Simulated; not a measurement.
Computed with an electronic-structure code on PBE0-D4/def2-TZVP structures; ΔE is electronic, products minus reactants. CCSD(T)/CBS is the MP2 limit (def2-TZVPP, def2-QZVPP) plus CCSD(T) − MP2 in def2-TZVPP, frozen cores. Functionals use def2-TZVPP. Scalar relativity is left out up to krypton. One conformer a species, not always the lowest.

Reaction (isomerisation): `C[N]([SiH3])[ZnH]` → `C[SiH2][Zn][NH2]`

```json
{"level": "PBE-D4", "ΔE (kJ/mol)": "-60.6"}
{"level": "revPBE-D4", "ΔE (kJ/mol)": "-51.8"}
{"level": "BHLYP-D4", "ΔE (kJ/mol)": "-38.9"}
{"level": "PBE-QIDH", "ΔE (kJ/mol)": "-49.2"}
```

(1) What does CCSD(T)/CBS give? (Best estimate.)

Largest T1 diagnostic among the species: 0.015.

Results:

(1) The calculation gave: -50.0 kJ/mol. The listed levels differ from it by -10.6, -1.8, 11.1, 0.8 kJ/mol.

At CCSD(T), def2-SVP lies +31.7 kJ/mol from the extrapolated value and def2-TZVPP +8.9 kJ/mol. The D4 term adds +8.2 kJ/mol with B3LYP and +4.2 kJ/mol with PBE0; it sums over pairs of atoms, weighted by their polarisabilities, and B3LYP, whose exchange is more repulsive, gets the larger term.

CCSD(T)/CBS has its own doubt, a few kJ/mol, so smaller differences from it don't rank the levels.

B3LYP here is the variant with VWN-RPA as its local correlation; programs differ in this.

Wall-clock times of runs on species here (11 atoms): revPBE-D4/def2-TZVPP single point (2 runs), 1.3 to 4.2 s each; PBE0-D4/def2-TZVP vibrational analysis (2 runs), 85 s to 4.9 min each. They ran on 4 threads of Intel Xeon 6985P-C or Intel Xeon at 2.5 GHz. The hosts were shared, so the times are rough. The program was a development build.
